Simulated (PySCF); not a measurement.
BO, charge +1, singlet, geometry from GFN2-xTB (a state made from the parent by changing its charge); REVPBE/def2-TZVP in PySCF.

The PySCF input:
```python
from pyscf import gto, scf, dft

mol = gto.Mole()
mol.atom = '''
    B    -0.000000   -0.000000   -0.704565
    O     0.000000    0.000000    0.440353
'''
mol.basis = 'def2-tzvp'
mol.charge = 1
mol.spin = 0
mol.verbose = 4
mol.build()

mf = dft.RKS(mol)
mf.xc = 'revpbe'
mf.kernel()
```

What the program printed (banner, timings and long lists left out):

```
PySCF version 2.14.0

[INPUT] verbose = 4
[INPUT] num. atoms = 2
[INPUT] num. electrons = 12
[INPUT] charge = 1
[INPUT] spin (= nelec alpha-beta = 2S) = 0
[INPUT] symmetry False subgroup None
[INPUT] Mole.unit = angstrom
[INPUT] Symbol           X                Y                Z      unit          X                Y                Z       unit  Magmom
[INPUT]  1 B      0.000000000000   0.000000000000  -0.704565000000 AA    0.000000000000   0.000000000000  -1.331434886954 Bohr   0.0
[INPUT]  2 O      0.000000000000   0.000000000000   0.440353000000 AA    0.000000000000   0.000000000000   0.832146568131 Bohr   0.0

nuclear repulsion = 18.4878641411874
number of shells = 22
number of NR pGTOs = 92
number of NR cGTOs = 62
basis = def2-tzvp
ecp = {}

******** <class 'pyscf.dft.rks.RKS'> ********
method = RKS
initial guess = minao
damping factor = 0
level_shift factor = 0
DIIS = <class 'pyscf.scf.diis.CDIIS'>
diis_start_cycle = 1
diis_space = 8
diis_damp = 0
SCF conv_tol = 1e-09
SCF conv_tol_grad = None
SCF max_cycles = 50
direct_scf = True
direct_scf_tol = 1e-13
XC library pyscf.dft.libxc version 7.1.2
    S. Lehtola, C. Steigemann, M. J. T. Oliveira, and M. A. L. Marques,  SoftwareX 7, 1–5 (2018)
XC functionals = revpbe
    Y. Zhang and W. Yang,  Phys. Rev. Lett. 80, 890 (1998)
    J. P. Perdew, K. Burke, and M. Ernzerhof,  Phys. Rev. Lett. 77, 3865 (1996)
    J. P. Perdew, K. Burke, and M. Ernzerhof,  Phys. Rev. Lett. 78, 1396 (1997)
radial grids:
    Treutler-Ahlrichs [JCP 102, 346 (1995); DOI:10.1063/1.469408] (M4) radial grids

becke partition: Becke, JCP 88, 2547 (1988); DOI:10.1063/1.454033
pruning grids: <function nwchem_prune>
grids dens level: 3
symmetrized grids: False
atomic radii adjust function: <function treutler_atomic_radii_adjust>
small_rho_cutoff = 0
Set gradient conv threshold to 3.16228e-05
Initial guess from minao.
tot grids = 28128
init E= -100.217495713346
  HOMO = -0.480040085602491  LUMO = -0.252037861467645  gap/eV = 6.20426
cycle= 1 E= -99.3031277818843  delta_E= 0.914  |g|= 1.05  |ddm|= 1.69
  HOMO = -0.597338202040865  LUMO = -0.402529028943185  gap/eV = 5.30103
cycle= 2 E= -93.8749602557032  delta_E= 5.43  |g|= 4.02  |ddm|= 2.42
  HOMO = -0.687539939377028  LUMO = -0.563747765555448  gap/eV = 3.36856
cycle= 3 E= -99.5345394716449  delta_E= -5.66  |g|= 0.258  |ddm|= 2.28
  HOMO = -0.686940113009248  LUMO = -0.622318451382021  gap/eV = 1.75844
cycle= 4 E= -99.5542198013199  delta_E= -0.0197  |g|= 0.124  |ddm|= 0.334
  HOMO = -0.6867449224271  LUMO = -0.620539835159249  gap/eV = 1.80153
cycle= 5 E= -99.5577806782121  delta_E= -0.00356  |g|= 0.0178  |ddm|= 0.0915
  HOMO = -0.68899534085116  LUMO = -0.620991274777431  gap/eV = 1.85048
cycle= 6 E= -99.5578302156077  delta_E= -4.95e-05  |g|= 0.00834  |ddm|= 0.00994
  HOMO = -0.688781426206655  LUMO = -0.620370241877737  gap/eV = 1.86156
cycle= 7 E= -99.5578433490439  delta_E= -1.31e-05  |g|= 0.00243  |ddm|= 0.00354
  HOMO = -0.688884463480987  LUMO = -0.620274242102269  gap/eV = 1.86698
cycle= 8 E= -99.5578446236393  delta_E= -1.27e-06  |g|= 0.000238  |ddm|= 0.00173
  HOMO = -0.688848191127205  LUMO = -0.620242173602271  gap/eV = 1.86686
cycle= 9 E= -99.5578446358317  delta_E= -1.22e-08  |g|= 1.31e-05  |ddm|= 0.000191
  HOMO = -0.688850866508031  LUMO = -0.620244635433959  gap/eV = 1.86687
cycle= 10 E= -99.5578446358628  delta_E= -3.12e-11  |g|= 1.39e-06  |ddm|= 1.29e-05
  HOMO = -0.688850237419831  LUMO = -0.620244369767509  gap/eV = 1.86686
Extra cycle  E= -99.5578446358559  delta_E= 6.96e-12  |g|= 6.04e-06  |ddm|= 3.84e-06
converged SCF energy = -99.5578446358559
```
